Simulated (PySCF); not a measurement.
One of the candidates below gave these computed data.

All candidates are C9H18Ge.

| technique | computed result |
| --- | --- |
| 13C NMR | chemical shifts (computed TMS as zero) by class: 42.5 (1 C), 38.1 (1 C), 36.4 (1 C), 31.1 (1 C), 26.7 (1 C), 25.7 (1 C), 21.0 (1 C), 20.8 (1 C), 19.7 (1 C) ppm [GIAO B97-2/pcSseg-1] |
| Rotational structure | rotational constants A, B, C: 1.860, 0.631, 0.538 GHz [PBE0-D3(BJ)/def2-SVP] |
| Dipole | 0.61 D [B97-2/pcSseg-1] |
| 1H NMR | chemical shifts (computed TMS as zero) by class: 4.75 (1 H), 2.21 (1 H), 2.15 (1 H), 1.87 (1 H), 1.75 (1 H), 1.69 (1 H), 1.69 (1 H), 1.64 (1 H), 1.61 (1 H), 1.34 (1 H), 1.34 (1 H), 1.32 (1 H), 1.27 (1 H), 1.06 (3 H), 1.04 (1 H), 0.89 (1 H) ppm [GIAO B97-2/pcSseg-1] |
| NMR, other nuclei | isotropic shieldings of nuclei other than C and H, by class: 1326 (1 Ge) ppm [GIAO B97-2/pcSseg-1] |

Electronic properties: PySCF, gas phase, density fitting. Levels stand in brackets. Geometry: PBE0-D3(BJ)/def2-SVP, one conformer, isolated molecule. The calculation is non-relativistic and has no spin–orbit coupling, an omission that weighs most on germanium. Each NMR value is the plain mean over a class of atoms that symmetry, rotation or inversion makes alike.

Problem. Which candidate is it?
A. `C[C@@H]1CCC[C@H]1[GeH]1[CH2]C[CH2]1`
B. `CC1=C[C@@H](C(C)C)[Ge@H]([CH3])[CH2]1`
C. `C/C=C(/C)[C@@H]1[GeH2][CH2]C[C@@H]1C`
D. `C[C@@H]1C[C@H]1[C@@H]1CCC[CH2][GeH2]1`
E. `C=C[CH2][Ge]1([CH3])[CH2]CCC[CH2]1`

Solution. A. It is `C[C@@H]1CCC[C@H]1[GeH]1[CH2]C[CH2]1`. Numbering: `[CH3:1][C@@H:2]1[CH2:3][CH2:4][CH2:5][C@H:6]1[GeH:7]1[CH2:8][CH2:9][CH2:10]1`. 9 carbons fall into 9 classes; from least to most shielded: sp3 CH carbon [C2] (42.5 ppm), ring CH2 carbon [C3] (38.1 ppm), ring sp3 carbon bound to germanium [C6] (36.4 ppm), ring CH2 carbon [C5] (31.1 ppm), four-membered-ring carbon [C9] (26.7 ppm), ring CH2 carbon [C4] (25.7 ppm), methyl carbon [C1] (21.0 ppm), ring sp3 carbon bound to germanium [C10] (20.8 ppm), ring sp3 carbon bound to germanium [C8] (19.7 ppm). Hydrogen classes from least to most shielded: 1 H on a germanium bonded to 3 C and H, Ge7 (4.75 ppm), 1 H on a four-membered-ring carbon, C9 (2.21 ppm), 1 H on a four-membered-ring carbon, C9 (2.15 ppm), 1 H on a ring CH2 carbon, C5 (1.87 ppm), 1 H on a ring CH2 carbon, C3 (1.75 ppm), 1 H on an sp3 carbon bound to germanium, C10 (1.69 ppm), 1 H on a ring CH2 carbon, C4 (1.69 ppm), 1 H on an sp3 carbon bound to germanium, C8 (1.64 ppm), 1 H on a ring CH2 carbon, C4 (1.61 ppm), 1 H on an sp3 CH carbon, C2 (1.34 ppm), 1 H on a ring CH2 carbon, C5 (1.34 ppm), 1 H on an sp3 carbon bound to germanium, C10 (1.32 ppm); 4 more classes are left out. The other shieldings belong to: 1326 ppm, germanium bonded to 3 C and H [Ge7]. The optimised geometry has point group C1 and is an asymmetric top. NMR values of atoms bound to Ge lack the spin–orbit term that these neighbours bring.

The others, at the same levels:
- `CC1=C[C@@H](C(C)C)[Ge@H]([CH3])[CH2]1` fails: its computed 13C shifts are 144.9 (1 C), 135.7 (1 C), 45.4 (1 C), 35.0 (1 C), 26.3 (1 C), 25.3 (1 C), 23.4 (1 C), 22.2 (1 C), -2.3 (1 C) ppm, 1H shifts are 5.82 (1 H), 4.38 (1 H), 1.85 (3 H), 1.57 (1 H), 1.35 (1 H), 1.21 (1 H), 1.14 (1 H), 1.04 (3 H), 0.93 (3 H), 0.35 (3 H) ppm and rotational constant A is 1.070 GHz (against 1.860 GHz).
- `C[C@@H]1C[C@H]1[C@@H]1CCC[CH2][GeH2]1` fails: its computed 13C shifts are 33.4 (1 C), 30.4 (1 C), 29.0 (1 C), 26.3 (1 C), 21.8 (1 C), 21.4 (1 C), 16.2 (1 C), 16.2 (1 C), 10.1 (1 C) ppm, 1H shifts are 3.98 (1 H), 3.89 (1 H), 2.00 (1 H), 1.92 (1 H), 1.52 (1 H), 1.51 (1 H), 1.37 (1 H), 1.36 (1 H), 1.11 (3 H), 0.99 (1 H), 0.93 (1 H), 0.50 (1 H), 0.24 (1 H), 0.23 (1 H), 0.19 (1 H), 0.17 (1 H) ppm and rotational constant A is 1.394 GHz (against 1.860 GHz).
- `C=C[CH2][Ge]1([CH3])[CH2]CCC[CH2]1` fails: it has 7 carbon classes against 9; its computed 13C shifts are 141.4 (1 C), 115.9 (1 C), 32.2 (1 C), 28.1 (2 C), 21.2 (1 C), 14.9 (2 C), -5.7 (1 C) ppm, 1H shifts are 5.98 (1 H), 5.06 (1 H), 5.05 (1 H), 1.96 (2 H), 1.68 (2 H), 1.58 (1 H), 1.36 (2 H), 1.08 (1 H), 0.87 (2 H), 0.53 (2 H), 0.04 (3 H) ppm and rotational constant A is 1.612 GHz (against 1.860 GHz).
- `C/C=C(/C)[C@@H]1[GeH2][CH2]C[C@@H]1C` fails: its computed 13C shifts are 140.2 (1 C), 128.4 (1 C), 42.9 (1 C), 36.6 (1 C), 36.3 (1 C), 31.7 (1 C), 17.4 (1 C), 16.5 (1 C), 7.6 (1 C) ppm, 1H shifts are 5.57 (1 H), 4.38 (1 H), 4.02 (1 H), 2.42 (1 H), 2.02 (1 H), 1.80 (3 H), 1.75 (3 H), 1.74 (1 H), 1.40 (1 H), 1.01 (1 H), 0.97 (1 H), 0.74 (3 H) ppm and rotational constant A is 1.334 GHz (against 1.860 GHz).

Wall-clock times with 28 atoms in the input: B97-2/pcSseg-1 NMR shielding (5 runs), 2.6 to 4.3 min each; PBE0-D3(BJ)/def2-SVP geometry optimisation (5 runs), 10 to 26 min each. They ran on one thread of various AMD EPYC and Intel Xeon processors. Each time covers all that its run computed. The hosts were shared with other jobs, which can slow a run.
